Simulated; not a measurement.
Gas-phase electronic energies from the program, PBE0-D4/def2-TZVP geometries. CCSD(T)/CBS is the MP2 limit (def2-TZVPP, def2-QZVPP) plus CCSD(T) − MP2 in def2-TZVPP, frozen cores. This one scheme is used for every species. DFT in def2-TZVPP. B3LYP here is the variant with VWN-RPA as its local correlation; programs differ in this. Scalar relativity is left out up to krypton. Each species was taken in one conformer, which may not be the lowest.

`C[SiH2][O][ZnH]` + `BC` → `B[SiH2]C` + `C[O][ZnH]`  (redistribution)

```
             level  ΔE (eV)  difference from CCSD(T)/CBS
            PBE-D4     2.42                        -0.26
            B97M-V     2.66                        -0.02
           PBE0-D4     2.53                        -0.15
           ωB97X-V     2.59                        -0.09
               PBE     2.41                        -0.27
            r2SCAN     2.63                        -0.05
             B3LYP     2.59                        -0.09
     HF/def2-QZVPP     2.78                         0.10
    MP2/def2-QZVPP     2.82                         0.14
SCS-MP2/def2-QZVPP     2.77                         0.09
       CCSD(T)/CBS     2.68                            0
```

Largest T1 diagnostic among the species: 0.017.

From r2SCAN to r2SCAN0 (25 % exact exchange), in def2-TZVPP and without D4, ΔE moves by +0.06 eV. At CCSD(T), def2-SVP lies −0.18 eV from the extrapolated value and def2-TZVPP −0.03 eV. Leaving LDA and LC-ωPBE aside and taking each functional with its dispersion term where it has one, the values, not all of them listed here, spread over 0.34 eV, from revPBE-D4 to BHLYP-D4. LDA lies +0.08 eV from PBE without D4.

CCSD(T)/CBS has its own doubt, a few kJ/mol, so smaller differences from it don't rank the levels.

Wall-clock times of runs on species here (7 to 10 atoms): CCSD(T)/def2-SVP single point (2 runs), 0.81 to 1.5 s each on 2 threads; PBE-D4/def2-TZVPP single point (4 runs), 1.5 to 3.5 s each on 2 threads; B97M-V/def2-TZVPP single point (4 runs), 3.1 to 12 s each on 2 threads; PBE0-D4/def2-TZVP vibrational analysis (4 runs), 38 s to 2.3 min each on 2 threads, plus one NVIDIA H100 GPU for one of the runs. They ran on AMD EPYC 7R13 or Arm Neoverse V2 (where recorded). Some hosts and some GPUs were shared with other jobs. The program was a development build.
